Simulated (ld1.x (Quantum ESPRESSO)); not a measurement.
How hard is this Ra (Z = 88) TM potential?

ld1.x (Quantum ESPRESSO) 7.5 input, shortened:

```
&input
   title='Ra', zed=88., rel=1, dft='PBE', iswitch=3,
   config='[Rn] 6d0 7s1.5 7p0'
 /
 &inputp
   pseudotype=2, tm=.true., lloc=0,
   nlcc=.true., new_core_ps=.true., rcore=1.75
 /
3
7P  2  1   0.00   0.00  4.15  4.15  0.0
6D  3  2   0.00   0.00  4.20  4.20  0.0
7S  1  0   1.50   0.00  3.90  3.90  0.0
 &test
   configts(1)='6d0 7s1.5 7p0'
 /
```

The pseudo-atom Hamiltonian at the reference potential is diagonalised in spherical Bessel functions j_l(qr) that vanish at 20 bohr, with q² up to the cutoff. All-electron valence levels (Ry): 7p -0.2024, 6d -0.2651, 7s -0.3986.

How do the lowest levels (Ry) of each channel move with the cutoff, and are there ghosts?

```
cutoff (Ry)     p #1     p #2     d #1     d #2     s #1    f #1  Σ f·Δε (mRy)
          8  -0.2023  -0.0295  -0.2649  -0.0389  -0.3985  0.0031           0.1
         10  -0.2023  -0.0295  -0.2650  -0.0390  -0.3985  0.0031           0.1
        400  -0.2024  -0.0295  -0.2651  -0.0390  -0.3986  0.0031           0.0
```

Result: no extra level below or beside the all-electron valence levels (p, d, s, f tested); 10 mRy is reached at 6 Ry and 1 mRy at 6 Ry.

Timing: the calculation behind this took 2 s on one thread (processor not recorded).
